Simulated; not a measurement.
Results of a calculation; reference values are marked as such.
Problem. Numerical settings for the francium ion Fr10+, [Xe] 4f14 5d9. Code: a radial shooting solver on a logarithmic mesh with Libxc functionals. Model: scalar-relativistic Kohn-Sham, r2SCAN, spin-polarised, spherical densities, finite nucleus; open shells are filled with parallel spins first (spin-orbit coupling, left out, can overturn this in heavy ions); meta-GGA in the generalised Kohn-Sham scheme; Fermi nuclear charge, rms radius 5.6951 fm. The defaults (mesh step 0.008 in ln r, mesh end at 40 bohr or more with all orbitals vanishing there, Anderson mixing 0.5 over 9 steps, residual threshold near 1e-9 with the energy settled to 1e-9 hartree or 1e-11 of itself, here a cap of 52 iterations) give E = -24225.359 hartree and 5d at -193.24 eV in 11 iterations. Run on one thread of a shared host, so times are rough (Arm Neoverse V1): 0.24 s of CPU time, 0.24 s wall, 11 iterations on 2189 mesh points. One setting is changed at a time: mesh step in ln r 0.12; mesh step in ln r 0.03; mesh step in ln r 0.003; mesh end (bohr) 400; mesh end (bohr) 20; residual threshold 0.01; residual threshold 1e-16; mixing 1.5; linear mixing, mixing 0.05; linear mixing, mixing 0.8; mixing history 20; iteration cap 3. Which runs fail to converge, and which converge to a wrong energy?

Solution. Not converged within the cap: mesh step in ln r 0.12; residual threshold 1e-16; linear mixing, mixing 0.05; iteration cap 3. No run marked as converged misses the energy by more than 1 mhartree.
